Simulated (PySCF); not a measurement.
In(Cl)(OH)2(NH3) (ClH5InNO2), SMILES N.[OH][In]([Cl])[OH] (of its parts, which are bonded in the computed structure), neutral, multiplicity 1.

Geometry optimised at B3LYP-D3(BJ)/def2-SVP. The structure was generated by enumeration; whether it is a known compound was not checked. The def2 effective core potentials stand for the cores of In; spin–orbit coupling is left out. One conformer was computed; it need not be the lowest.

All values below come from IEF-PCM-ωB97X/def2-SVP run with PySCF.

The values are the electrostatic part of the solvation free energy, E(continuum) − E(gas) at the gas-phase geometry, in a cavity of scaled van der Waals radii (PySCF's table); cavitation and dispersion terms are not included. A continuum can't describe solvent molecules that bind to the metal. In vacuum the orbital gap is 11.24 eV. The dipole moment in vacuum is 3.59 D.

| solvent | ε | ΔG(elec) (kcal/mol) | dipole (D) | gap (eV) |
|---|---|---|---|---|
| water | 78.36 | -18.6 | 4.08 | 11.48 |
| n-hexane | 1.88 | -7.2 | 3.81 | 11.32 |
| dichloromethane | 8.93 | -16.0 | 4.03 | 11.44 |
